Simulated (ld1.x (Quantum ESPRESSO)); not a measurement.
## Transferability test, PAW potential for Am

ld1.x (Quantum ESPRESSO) 7.5 input, shortened:

```
&input
   title='Am', zed=95., rel=1, dft='PZ', iswitch=3,
   config='[Rn] 5f7 6d0 7s2 7p0'
 /
 &inputp
   pseudotype=3, lpaw=.true., tm=.true., lloc=-1, rcloc=1.10,
   nlcc=.true., rcore=0.50,
   which_augfun='PSQ', rmatch_augfun=0.95
 /
8
6S  1  0   2.00   0.00  1.75  2.20  0.0
7S  2  0   2.00   0.00  1.75  2.20  0.0
6P  2  1   6.00   0.00  2.30  3.15  0.0
7P  3  1   0.00   0.00  2.30  3.15  0.0
6D  3  2   0.00   0.00  2.60  3.00  0.0
6D  3  2   0.00   2.75  2.60  3.00  0.0
5F  4  3   7.00   0.00  1.05  1.15  0.0
5F  4  3   0.00   0.15  1.05  1.15  0.0
 &test
   configts(1)='5f7 6s2 6p6 6d0 7s2 7p0'
 /
```

Energies are relative to the spin-unpolarised reference configuration 5f7 6s2 6p6 6d0 7s2 7p0; without spin polarisation the order of configurations can differ from experiment. Not all tests gave a result: test run stopped at test 8 of 9 (negative rho).

Its overlap operator is not positive definite in a basis up to 400 Ry (lowest eigenvalue p -0.95), so the file is unfit for use: the generalised eigenproblem breaks down once the basis is large enough, and its test numbers describe a broken file.

| valence configuration | charge | ΔE all-electron (eV) | error AE − PS (meV) |
| --- | --- | --- | --- |
| 5f7 6s2 6p6 6d0 7s1 7p0 | +1 | 6.646 | -6.2 |
| 5f7 6s2 6p6 6d0 7s0 7p0 | +2 | 18.786 | -18 |
| 5f6 6s2 6p6 6d0 7s0 7p0 | +3 | 41.720 | -215 |
| 5f8 6s2 6p6 6d0 7s0 7p0 | +1 | 8.296 | -113 |
| 5f7 6s2 6p5 6d0 7s2 7p0 | +1 | 27.684 | -82 |
| 5f6 6s2 6p6 6d1 7s1 7p0 | +1 | 9.883 | -60 |
| 5f7 6s2 6p6 6d0 7s1 7p1 | 0 | 3.193 | -4.1 |

Levels in the configuration 5f7 6s2 6p6 6d0 7s0 7p0:

```json
{"level": "5f", "all-electron (eV)": "-16.294", "pseudo (eV)": "-16.330"}
{"level": "6s", "all-electron (eV)": "-64.828", "pseudo (eV)": "-64.866"}
{"level": "6p", "all-electron (eV)": "-36.730", "pseudo (eV)": "-36.759"}
```

Note: ghost state, extra bound levels that the all-electron valence spectrum of the same l lacks: s at -79.6 eV (p not tested). A true bound ghost makes a file unfit for plane-wave use.

Cost: the run behind this took 5.9 s of wall time on one thread (processor not recorded).
